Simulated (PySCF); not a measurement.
Cost of one run: EPR job, `C1[Si@H](OCCC1)/N=[C]\[H]` [radical].

Method: UKS B3LYP, pcH-1 on C H N O Si, non-relativistic, mean-field spin-orbit, GIAO (PySCF 2.14.0). Geometry: GFN2-xTB. Work: unrestricted SCF, g, hyperfine, density and orbital grids written, density fitting. A driver script takes a list of jobs; this job's settings line and coordinates (Å) are shown.

Command:
```bash
OMP_NUM_THREADS=1 python probes_run.py task.json out
```

Input:
```
{"job": {"kind": "epr", "basis": "pcH-1"}, "charge": 0, "multiplicity": 2}
C      3.546859     0.941434     0.706739
N      2.441996     0.535776     0.426177
Si     1.171350     0.277717    -0.717201
C     -0.320726     1.317936    -0.182214
C     -1.587118     0.518237    -0.487310
C     -1.526304    -0.882477     0.118443
C     -0.508224    -1.770105    -0.588467
O      0.801217    -1.283476    -0.487099
H      4.330255     1.375415     0.097769
H      1.506639     0.498636    -2.129965
H     -0.369598     2.281467    -0.687478
H     -0.281605     1.524469     0.888642
H     -1.716645     0.433632    -1.569952
H     -2.462682     1.042194    -0.093260
H     -1.249240    -0.806312     1.171795
H     -2.503888    -1.364121     0.050837
H     -0.775274    -1.863113    -1.649353
H     -0.505772    -2.770991    -0.144519
```

Hardware: Arm Neoverse V2, one thread, on a shared host. PySCF's memory limit was set to 1600 MB.

How large is the basis?

310 functions.

What wall time should be expected on this hardware?

About 2.2 min. CPU seconds by part: SCF 51, spin–orbit mean field 3.6, g tensor 44, hyperfine 22.

Estimate the peak memory.

About 1.1 GiB. Peak memory is the resident size of the whole Python process, interpreter and libraries included.

At this speed, how long would 500 such jobs take on 8 cores, one job a core?

500/8 gives 63 rounds of 2.2 min, about 2.3 h of wall time and 18 core-hours, if the jobs don't slow each other.

The host was shared with other jobs, so the times are rough.

The run converged: ⟨S²⟩ 0.753; g_iso 2.0012.
